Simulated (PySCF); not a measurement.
Na$_{2}$, charge +1, doublet, at a GFN2-xTB geometry (such geometries of metal compounds can be far from the true shape) (a state made from the parent by changing its charge; the spin is typed, not shown lowest); M06L/STO-3G (PySCF).

A correct input:

The PySCF input:
```python
from pyscf import gto, scf, dft

mol = gto.Mole()
mol.atom = '''
    Na   -0.000000   -0.000000   -1.650642
    Na    0.000000    0.000000    1.650642
'''
mol.basis = 'sto-3g'
mol.charge = 1
mol.spin = 1
mol.verbose = 4
mol.build()

mf = dft.UKS(mol)
mf.xc = 'm06l'
mf.kernel()
```

It converges to -320.27856 Eh.

Edit:
```diff
 mf.xc = 'm06l'
-mf.kernel()
+mf.kernel
+print('E =', mf.e_tot)
```

### Question
What does the program do after this edit?

### Answer
mf.kernel was named but not called. No SCF is run; the script ends without an error and prints an energy of 0.

Edit:
```diff
 mf.xc = 'm06l'
+mf.max_cycles = 200
+mf.conv_tol = 1e-2
 mf.kernel()
```

### Question
Predict the outcome of the edited job.

### Answer
mf.max_cycles is no attribute (max_cycle is), and conv_tol is loose. The program accepts it and gives the same energy as the correct input, -320.27856 Eh, so here the slip does no harm.

Edit:
```diff
 mol.atom = '''
-    Na   -0.000000   -0.000000   -1.650642
-    Na    0.000000    0.000000    1.650642
+Na   -0.00000000   -0.00000000   -3.11926137
+Na    0.00000000    0.00000000    3.11926137
 '''
```

### Question
What happens when this is run?

### Answer
Coordinates in bohr were typed where the program reads ångström. The run doesn't converge: `SCF not converged.`.

Edit:
```diff
 mf = dft.UKS(mol)
-mf.xc = 'm06l'
+mf.xc = 'm0l6'
 mf.kernel()
```

### Question
What does the program do after this edit?

### Answer
The functional is misspelt as m0l6. The program stops before any SCF cycle: `KeyError: "LibXCFunctional: name 'M0L6' not found."`.
